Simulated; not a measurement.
Reaction (formal exchange of groups at a Ge–Cl bond): `C[CH2][Ge][Cl]` + `C=CC(F)F` → `C[CH2][GeH]` + `C=CC(F)(F)Cl`

Isolated molecules relaxed with PBE0-D4/def2-TZVP; ΔE leaves out vibrations. CCSD(T)/CBS adds triple-zeta CCSD(T) − MP2 to the extrapolated MP2 energy (def2 sets, frozen cores). DFT in def2-TZVPP. B3LYP here is the variant with VWN-RPA as its local correlation; programs differ in this. For Ge outer-core shells are correlated without core-valence functions, which leaves a few kJ/mol of doubt a bond. Scalar relativity is left out up to krypton. Each species was taken in one conformer, which may not be the lowest.

`C[CH2][Ge][Cl]`:

Z-matrix (Å, degrees):
```
C
C 1 1.517
H 1 1.092 2 111.4
H 1 1.094 2 111.5 3 120.5
H 1 1.092 2 111.4 3 -119.0
Ge 2 1.993 1 121.4 3 59.0
H 2 1.100 1 111.5 3 -178.3
H 2 1.101 1 111.4 3 -62.7
Cl 6 2.197 2 99.6 1 -3.2
```

`C=CC(F)F`:

```xyz
9

C     0.180   -1.094    0.846
C    -0.464   -0.051    0.351
C     0.036    0.765   -0.792
F     1.291    0.408   -1.154
F     0.071    2.081   -0.436
H     1.133   -1.412    0.440
H    -0.227   -1.659    1.676
H    -1.420    0.272    0.749
H    -0.601    0.689   -1.681
```

`C[CH2][GeH]`:

Z-matrix (Å, degrees):
```
C
C 1 1.522
H 1 1.093 2 111.5
H 1 1.095 2 111.9 3 119.8
H 1 1.092 2 111.1 3 -119.4
Ge 2 1.993 1 118.6 3 63.9
H 2 1.104 1 110.1 3 179.6
H 2 1.094 1 111.7 3 -64.0
H 6 1.602 2 93.5 1 34.2
```

`C=CC(F)(F)Cl`:

Cartesian coordinates in Å:
```
C -0.608 0.869 -0.958
C 0.150 -0.134 -0.555
C 0.255 -0.553 0.871
F -0.574 0.126 1.670
F -0.041 -1.857 1.005
Cl 1.920 -0.317 1.469
H -0.658 1.138 -2.006
H -1.197 1.452 -0.260
H 0.753 -0.724 -1.236
```

CCSD(T)/CBS gives +2.03 eV.

Q: Another level gave +1.97 eV. Which?
A. r2SCAN0-D4/def2-TZVPP
B. B3LYP/def2-TZVPP
C. PBE-D4/def2-TZVPP
D. RPA@PBE/def2-TZVPP

A: C. PBE-D4 1.97, r2SCAN0-D4 2.02, B3LYP 2.07, RPA@PBE/def2-TZVPP 1.92 eV.

Largest T1 diagnostic among the species: 0.012.

At CCSD(T), def2-SVP lies −0.16 eV from the extrapolated value and def2-TZVPP −0.05 eV. From BLYP to BHLYP (50 % exact exchange), in def2-TZVPP and without D4, ΔE moves by +0.05 eV. In def2-TZVPP, CCSD(T) changes the Hartree–Fock value by −0.14 eV (the triples alone add −0.02 eV) and MP2 changes it by −0.09 eV.

CCSD(T)/CBS has its own doubt, a few kJ/mol and more with outer-core shells, so smaller differences from it don't rank the levels.

Wall times of runs on species here (9 atoms): PBE-D4/def2-TZVPP single point (4 runs), 0.7 to 2.4 s each; PBE0-D4/def2-TZVPP single point (4 runs), 0.75 to 3.3 s each; r2SCAN0-D4/def2-TZVPP single point (4 runs), 1.1 to 5.5 s each; PBE0-D4/def2-TZVP relaxation (4 runs), 7 to 41 s each; CCSD(T)/def2-TZVPP single point (4 runs), 14 s to 3.1 min each; PBE0-D4/def2-TZVP vibrational analysis (4 runs), 28 s to 2.2 min each. They ran on 2 to 4 threads of AMD EPYC 9R45 or Arm Neoverse V1 (where recorded). Some hosts were shared, and the program was a development build.
